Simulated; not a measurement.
Reactions of C₃H₄O₂ (`OC#CCO`).

Gas-phase electronic energies from the program, PBE0-D4/def2-TZVP geometries. CCSD(T)/CBS is the MP2 limit (def2-TZVPP, def2-QZVPP) plus CCSD(T) − MP2 in def2-TZVPP, frozen cores. This one scheme is used for every species. DFT in def2-TZVPP. For Ga, Se outer-core shells are correlated without core-valence functions, which leaves a few kJ/mol of doubt a bond. Scalar relativity is left out up to krypton. Each species was taken in one conformer, which may not be the lowest. Close contacts that the SMILES don't draw, and that count in the energies: Ga···O 2.21 Å in `OC[CH2][GaH2]`.

```tsv
reaction	CCSD(T)/CBS(def2) (kcal/mol)
`OC#CCO` + `PS` → `OCSP` + `C#CO`	2.7
`OC#CCO` + `[CH3][GaH2]` → `OC[CH2][GaH2]` + `C#CO`	?
`OC#CCO` + H–F → `OCC#CF` + H₂O	10.7
`OC#CCO` + H₂Se → `OC#C[SeH]` + CH₃OH	5.1
`OC#CCO` + H₂ → `CC#CO` + H₂O	-27.7
`OC#CCO` + NH₃ → `NC#CCO` + H₂O	-10.3
`OC#CCO` → `O=C/C=C\O`	?
```

Problem. Fill in the missing values. (Estimate.)

Solution. Computed: `OC#CCO` + `[CH3][GaH2]` → `OC[CH2][GaH2]` + `C#CO`: -3.7 kcal/mol; `OC#CCO` → `O=C/C=C\O`: -45.9 kcal/mol.

Largest T1 diagnostic: 0.018, for `O=C/C=C\O`.

Wall times of runs on species here (2 to 11 atoms): PBE0-D4/def2-TZVPP single point (17 runs), 0.05 to 7 s each; PBE0-D4/def2-TZVP vibrational analysis (17 runs), 0.15 s to 4.5 min each. They ran on 2 to 4 threads of various AMD EPYC, Arm Neoverse and Intel Xeon processors (where recorded). Some hosts were shared, and the program was a development build.
